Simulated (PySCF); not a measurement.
MgO, SMILES [Mg]=[O]. Heavy atoms are numbered as in [Mg:1]=[O:2].

Geometry: r2SCAN-D4/def2-TZVPD.

Calculation: PySCF with CAM-B3LYP/def2-TZVPD.

Mulliken values depend strongly on the basis, most of all with diffuse functions as here. Atomic charges (e), one atom of each kind:

```csv
atom,meta-Löwdin,Mulliken,IAO
Mg1,1.22,0.79,1.34
O2,-1.22,-0.79,-1.34
```
